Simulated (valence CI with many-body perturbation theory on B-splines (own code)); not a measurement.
Results of a calculation; reference values are marked as such.
# Energy levels of Es⁹⁴⁺

Method: valence CI with perturbative core correlation (CI+MBPT): three valence electrons over a frozen Dirac-Fock core [He], a basis of 11 s, 11 p, 10 d, 8 f, 5 g, 2 h functions for each j, with the one-electron correlation potential Σ1 (screened to all orders), the two-electron term Σ2, the three-electron term Σ3, Breit, model QED; selected single and double excitations, second order for the rest, scaled by the run's own slope (own B-spline code, finite nucleus).

The last digits are not significant, and no measured levels were compared; by estimate large intervals hold to a few tenths of a per cent, small ones and those within an open d or f shell to about a per cent.

Levels 136 to 180 of 195, with energies above the lowest level, (2s^2 2p1/2) J=1/2. "Leading %" is the weight of the configuration and term that name the level; weights of strongly mixed levels are sums over their largest components and can fall short. In the jj column 3d3/2^4 stands for four electrons in 3d with j = 3/2.

```
No.  Configuration  Term    J  E (eV)  Leading %      g   Second component                 Leading jj
136         2p2 3d    2F  5/2   30914         43  1.079     19 % 2p2 3d 2D  2p1/2 2p3/2 3d5/2 (100 %)
137         2p2 3d    2D  5/2   30934         45  1.266     38 % 2p2 3d 4P   2p1/2 2p3/2 3d5/2 (99 %)
138         2p2 3d    2F  7/2   30941         72  1.105     14 % 2p2 3d 4F  2p1/2 2p3/2 3d5/2 (100 %)
139         2p2 3d    2D  3/2   30959         57  0.930     26 % 2p2 3d 2P   2p1/2 2p3/2 3d5/2 (98 %)
140         2p2 3d    2P  1/2   30964         55  1.268     39 % 2p2 3d 2S  2p1/2 2p3/2 3d5/2 (100 %)
141         2p2 4d    2D  5/2   31074         38  1.185     17 % 2p2 4d 4D       2p1/2^2 4d5/2 (98 %)
142         2p2 4f   2F°  5/2   31081         43  0.841    28 % 2p2 4f 4G°       2p1/2^2 4f5/2 (99 %)
143         2p2 4f   2F°  7/2   31161         39  1.128    17 % 2p2 4f 2G°       2p1/2^2 4f7/2 (99 %)
144         2s2 5s    2S  1/2   32588         99  1.988                                2s^2 5s (99 %)
145         2s2 5p   2P°  1/2   32615         99  0.651                             2s^2 5p1/2 (99 %)
146       2s 2p 5s   4P°  1/2   32884         73  2.120  26 % 2s 2p 5s 2P°        2s 2p1/2 5s (100 %)
147       2s 2p 5p    4D  1/2   32908         63  0.482   22 % 2s 2p 5p 2P     2s 2p1/2 5p1/2 (100 %)
148       2s 2p 5s   4P°  3/2   32923         56  1.487  43 % 2s 2p 5s 2P°         2s 2p1/2 5s (99 %)
149       2s 2p 5s   2P°  1/2   32930         84  0.857  16 % 2s 2p 5s 4P°        2s 2p1/2 5s (100 %)
150       2s 2p 5p    4D  3/2   32947         38  1.042   36 % 2s 2p 5p 2D     2s 2p1/2 5p1/2 (100 %)
151       2s 2p 5p    4P  1/2   32956         38  1.606   21 % 2s 2p 5p 2P     2s 2p1/2 5p1/2 (100 %)
152         2s2 5p   2P°  3/2   32979         98  1.325                             2s^2 5p3/2 (98 %)
153         2s2 5d    2D  3/2   32994         98  0.790                             2s^2 5d3/2 (98 %)
154         2s2 5d    2D  5/2   33083         99  1.190                             2s^2 5d5/2 (99 %)
155         2s2 5f   2F°  5/2   33091         99  0.847                             2s^2 5f5/2 (99 %)
156         2s2 5f   2F°  7/2   33132         99  1.133                             2s^2 5f7/2 (99 %)
157         2s2 5g    2G  7/2   33133         99  0.879                             2s^2 5g7/2 (99 %)
158         2s2 5g    2G  9/2   33157         99  1.102                             2s^2 5g9/2 (99 %)
159       2s 2p 5p    4P  3/2   33275         29  1.343   27 % 2s 2p 5p 4D     2s 2p1/2 5p3/2 (100 %)
160       2s 2p 5d   4F°  3/2   33287         53  0.728  16 % 2s 2p 5d 2D°     2s 2p1/2 5d3/2 (100 %)
161       2s 2p 5p    2P  1/2   33315         44  1.386   21 % 2s 2p 5p 2S      2s 2p1/2 5p3/2 (99 %)
162       2s 2p 5p    2D  5/2   33316         43  1.290   40 % 2s 2p 5p 4D     2s 2p1/2 5p3/2 (100 %)
163       2s 2p 5p    2D  3/2   33316         37  1.280   27 % 2s 2p 5p 2P     2s 2p1/2 5p3/2 (100 %)
164       2s 2p 5d   2F°  5/2   33327         38  0.972  36 % 2s 2p 5d 4F°     2s 2p1/2 5d3/2 (100 %)
165       2s 2p 5d   2D°  3/2   33330         28  0.975  22 % 2s 2p 5d 4F°     2s 2p1/2 5d3/2 (100 %)
166       2s 2p 5d   4D°  1/2   33331         51  0.489  43 % 2s 2p 5d 2P°      2s 2p1/2 5d3/2 (99 %)
167       2s 2p 5d   4D°  5/2   33378         27  1.211  24 % 2s 2p 5d 2F°     2s 2p1/2 5d5/2 (100 %)
168       2s 2p 5f    4G  5/2   33384         43  0.845   19 % 2s 2p 5f 4F     2s 2p1/2 5f5/2 (100 %)
169         2p2 5s    4P  1/2   33398         44  1.981     32 % 2p2 5s 2S          2p1/2^2 5s (97 %)
170       2s 2p 5d   2F°  7/2   33419         43  1.204  34 % 2s 2p 5d 4F°     2s 2p1/2 5d5/2 (100 %)
171         2p2 5p   2P°  1/2   33419         47  0.650    37 % 2p2 5p 4D°       2p1/2^2 5p1/2 (98 %)
172       2s 2p 5d   2F°  5/2   33420         33  1.172  30 % 2s 2p 5d 2D°     2s 2p1/2 5d5/2 (100 %)
173       2s 2p 5d   2P°  3/2   33421         40  1.166  29 % 2s 2p 5d 2D°     2s 2p1/2 5d5/2 (100 %)
174       2s 2p 5f    4G  7/2   33425         45  0.979   27 % 2s 2p 5f 2G      2s 2p1/2 5f5/2 (89 %)
175       2s 2p 5f    4G  5/2   33425         31  0.894   30 % 2s 2p 5f 2F     2s 2p1/2 5f5/2 (100 %)
176       2s 2p 5f    2G  7/2   33426         36  1.119   25 % 2s 2p 5f 4D      2s 2p1/2 5f7/2 (89 %)
177       2s 2p 5f    4F  3/2   33426         45  0.690   43 % 2s 2p 5f 2D     2s 2p1/2 5f5/2 (100 %)
178       2s 2p 5g   4H°  7/2   33426         41  0.879  20 % 2s 2p 5g 4G°     2s 2p1/2 5g7/2 (100 %)
179       2s 2p 5g   4F°  9/2   33450         26  1.102  24 % 2s 2p 5g 4G°     2s 2p1/2 5g9/2 (100 %)
180       2s 2p 5f    2G  9/2   33466         43  1.157   31 % 2s 2p 5f 4G     2s 2p1/2 5f7/2 (100 %)
```

Where two levels of one J and parity lie close, their mixing, g and order are uncertain.

Cost: a run of the calculation behind this took 1.7 min of wall time on one thread of Arm Neoverse V2. The host was shared, so the time is rough.
